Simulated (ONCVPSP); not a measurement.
Pseudopotentials across the periodic table

Generated with ld1.x 7.5 (TM, RRKJ, ultrasoft, PAW), atompaw 4.2 or ONCVPSP 4.0.1. The cutoff is in Ry: for ld1.x and atompaw files where the sum of valence levels is converged to 10 mRy in a Bessel basis, for ONCV files where the hardest occupied wave has 1 mHa per electron of residual kinetic energy. The error is the largest all-electron minus pseudo excitation energy over each file’s own test configurations (ionisations up to +4, promotions, holes and added fractions of an electron), all of which were solved. The labels leave out finer settings (local radius, basis sizes, second energies), which also bear on the numbers. Spin-polarised tests are not counted. The rows are a selection from randomly drawn settings: files with unsolved tests, undetermined cutoffs or missed reference levels are left out.

A true bound ghost makes a file unfit for plane-wave use even where its test errors are small: the radial tests pick states by their node count and pass the ghost by.

```tsv
element	potential	cutoff (Ry)	largest error (meV)	bound ghosts
Ne	ONCV, LDA (Perdew-Wang 92), scalar-relativistic, rc 0.65/1.55 (sp), local smoothed, core correction no, reference 2s2 2p4.5, qcut 7.9/10.4, projectors 2/2	500	+280	none
Cl	ONCV, LDA (Perdew-Zunger), scalar-relativistic, rc 1.20/1.20 (sp), local smoothed, core correction yes, reference 3s2 3p5, qcut 6.4/5.7, projectors 2/2	33	+72	none
Fe	ONCV, PBE, scalar-relativistic, rc 1.40/1.00/1.85 (spd), local smoothed, core correction yes, reference 3s2 3p6 3d6 4s2, qcut 7.9/10.7/8.9, projectors 2/2/2	62	+101	none
Tc	ONCV, PBEsol, non-relativistic, rc 1.70/1.45/1.70 (spd), local smoothed, core correction yes, reference 4s2 4p6 4d5 5s1, qcut 5.6/7.4/10, projectors 2/3/1	50	+2.6	none
Ce	ONCV, PBE, fully relativistic, rc 2.45/2.65/3.20/1.45 (spdf), local smoothed, core correction no, reference 4f1 5s2 5p6 5d1 6s2, qcut 3.7/4.3/6/11.5, projectors 2/2/1/1	113	+629	none
Os	ONCV, LDA (Perdew-Wang 92), scalar-relativistic, rc 1.80/1.70/1.70 (spd), local d, core correction no, reference 5s2 5p6 5d6 6s1.5 6p0.5, qcut 8.6/10.1/10.1, projectors 2/2/0	60	-88	none
Pt	ONCV, PBE, non-relativistic, rc 1.75/1.45/1.45 (spd), local d, core correction yes, reference 5s2 5p6 5d9 6s0.5, qcut 6.1/9.7/9.3, projectors 2/3/0	64	+1.2	none
Bi	ONCV, PBE, fully relativistic, rc 1.75/2.65/2.45 (spd), local smoothed, core correction yes, reference 6s1.75 6p3.25, qcut 3.4/3.5/4, projectors 3/2/2	96	-113	s, d5/2, d3/2
Np	ONCV, PBE, scalar-relativistic, rc 2.35/2.40/3.70/1.90 (spdf), local smoothed, core correction yes, reference 5f4 6s2 6p6 6d1 7s1, qcut 5.3/6/4.1/9.9, projectors 3/2/3/2	71	-54	none
```

Task: Fill in the row for W: ONCV, PBE, scalar-relativistic, rc 1.70/1.70/1.65 (spd), local smoothed, core correction yes, reference 5s2 5p6 5d4 6s2, qcut 8.2/9.4/6.5, projectors 2/2/2.

Result: cutoff 51 Ry, largest error -2.1 meV, bound ghosts: none.

Cost: 10 timed runs behind this took 2 to 11 s of wall time each (median 4.6 s), on one thread (processor not recorded).
